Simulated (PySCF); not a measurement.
**How methods differ on the ionisation energy of Po⁺**

Po⁺ [Xe] 4f14 5d10 6s2 6p3 (4S) → Po²⁺ [Xe] 4f14 5d10 6s2 6p2 (3P), as a difference of total energies. Computed with PySCF 2.14 in def2-TZVPPD with the def2 core potential (60 electrons) (7s6p4d2f, 59 functions), with a scalar-relativistic core potential. Correlated levels: valence: 5s2 5p6 5d10 frozen. The calculations carry no spin-orbit coupling.

```tsv
method	ionisation energy (eV)
UHF	17.475
MP2 (valence)	17.827
SCS-MP2 (valence)	17.717
CCSD (valence)	17.835
CCSD(T) (valence)	17.854
```

Task: How much does correlation contribute at CCSD(T) (valence)?

Result: 17.854 − (17.475) = 0.379 eV, measured against UHF.

Spin-orbit coupling is strong in these open shells (close to jj coupling). The scalar numbers leave it out and a first-order estimate fails, so it can dominate the gap to the real levels.

Errors of the correlated levels include the incompleteness of this basis and the frozen core.

For comparison: 19.3 ± 1.7 eV (semi-empirical (NIST evaluation); NIST Atomic Spectra Database, ionization energies).
